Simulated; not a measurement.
Question: These are the eigenvalues of the occupied orbitals of an atom or ion with whole-number occupations (hartree). Calculated with a radial shooting solver on a logarithmic mesh with Libxc functionals: scalar-relativistic Kohn-Sham, r2SCAN, spin-polarised, spherical densities, finite nucleus; meta-GGA in the generalised Kohn-Sham scheme; Fermi nuclear charge, rms radius of each element as measured or else 0.836 A^(1/3) + 0.57 fm.

| orbital | eigenvalue |
|---|---|
| 1s up | -7992.866 |
| 1s down | -7992.864 |
| 2s up | -1667.575 |
| 2s down | -1667.575 |
| 2p up | -1208.792 |
| 2p down | -1208.791 |
| 3s up | -453.2837 |
| 3s down | -453.2832 |
| 3p up | -331.4735 |
| 3p down | -331.4730 |
| 3d up | -264.3259 |
| 3d down | -264.3254 |
| 4s up | -133.4644 |
| 4s down | -133.4635 |
| 4p up | -94.09079 |
| 4p down | -94.08997 |
| 4d up | -68.50342 |
| 4d down | -68.50250 |
| 4f up | -45.69549 |
| 4f down | -45.69458 |
| 5s up | -36.81673 |
| 5s down | -36.81416 |
| 5p up | -23.65385 |
| 5p down | -23.65194 |
| 5d up | -14.14149 |
| 5d down | -14.13935 |
| 6s up | -7.97530 |
| 6s down | -7.96960 |
| 5f up | -5.53252 |
| 5f down | -5.52956 |
| 6p up | -4.17428 |
| 6p down | -4.17201 |
| 6d up | -1.48488 |
| 6d down | -1.47664 |
| 7s up | -1.24530 |
| 7s down | -1.20190 |
| 7p up | -0.52742 |
| 7p down | -0.45740 |

Which element is it, and in what charge state? The configuration may be excited.

Answer: Z = 117, tennessine, charge +1: Ts+ in [Rn] 5f14 6d10 7s2 7p(up 3, down 1). The list shows which subshells hold electrons but not how many an open one holds; the 1s level, -7992.9 hartree, gives Z - s = 126.4 by -(Z - s)^2/2, which with screening and relativity narrows Z to a few neighbours, and the depths of the outer levels then fix element, charge and occupations together.

Cost: the run behind this took 0.33 s (wall time) on one thread (processor not recorded).
